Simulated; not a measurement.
Reactions of `[CH3][AlH][GeH2][CH3]`.

Gas-phase electronic energies from the program, PBE0-D4/def2-TZVP geometries. CCSD(T)/CBS adds triple-zeta CCSD(T) − MP2 to the extrapolated MP2 energy (def2 sets, frozen cores). This one scheme is used for every species. Functionals use def2-TZVPP. For Ge outer-core shells are correlated without core-valence functions, which leaves a few kJ/mol of doubt a bond. Scalar relativity is left out up to krypton. One conformer a species, not always the lowest.

| reaction | CCSD(T)/CBS(def2) (eV) |
| --- | --- |
| `[CH3][AlH][GeH2][CH3]` + `NCS[SiH3]` → `[CH3][AlH][S][SiH3]` + `[CH3][GeH2][CH2]N` | ? |
| `[CH3][AlH][GeH2][CH3]` + `NB(N)O` → `CNB(N)O` + `[CH3][AlH][GeH3]` | 0.64 |
| `[CH3][AlH][GeH2][CH3]` + `NC[SiH3]` → `[CH3][AlH][NH]C[SiH3]` + `[CH3][GeH3]` | ? |
| `[CH3][AlH][GeH2][CH3]` + `C#CO` → `C#C[O][GeH2][CH3]` + `[CH3][AlH2]` | -0.27 |
| `[CH3][AlH][GeH2][CH3]` + `BO[CH2][GeH3]` → `B[O][GeH2][CH3]` + `[CH3][AlH][CH2][GeH3]` | -1.29 |
| `[CH3][AlH][GeH2][CH3]` + H₂O → `[CH3][AlH][OH]` + `[CH3][GeH3]` | -1.24 |
| `[CH3][AlH][GeH2][CH3]` + `BO` → `B[O][AlH][CH3]` + `[CH3][GeH3]` | -1.25 |
| `[CH3][AlH][GeH2][CH3]` + `N=CCO` → `COCC=N` + `[CH3][AlH][GeH3]` | 0.88 |

Task: Fill in the missing values. (An estimate is asked.)

Result: the program gave: `[CH3][AlH][GeH2][CH3]` + `NCS[SiH3]` → `[CH3][AlH][S][SiH3]` + `[CH3][GeH2][CH2]N`: -1.42 eV; `[CH3][AlH][GeH2][CH3]` + `NC[SiH3]` → `[CH3][AlH][NH]C[SiH3]` + `[CH3][GeH3]`: -0.80 eV.

Largest T1 diagnostic: 0.014, for `BO`.

Wall times of runs on species here (3 to 15 atoms): PBE0-D4/def2-TZVPP single point (22 runs), 0.2 to 4.4 s each; PBE0-D4/def2-TZVP relaxation (22 runs), 0.8 s to 1.7 min each; CCSD(T)/def2-TZVPP single point (22 runs), 0.3 s to 5 min each; PBE0-D4/def2-TZVP vibrational analysis (13 runs), 0.8 s to 2.4 min each. They ran on 2 to 4 threads of various Arm Neoverse and Intel Xeon processors (where recorded). Some hosts were shared, so the times are rough. The program was a development build.
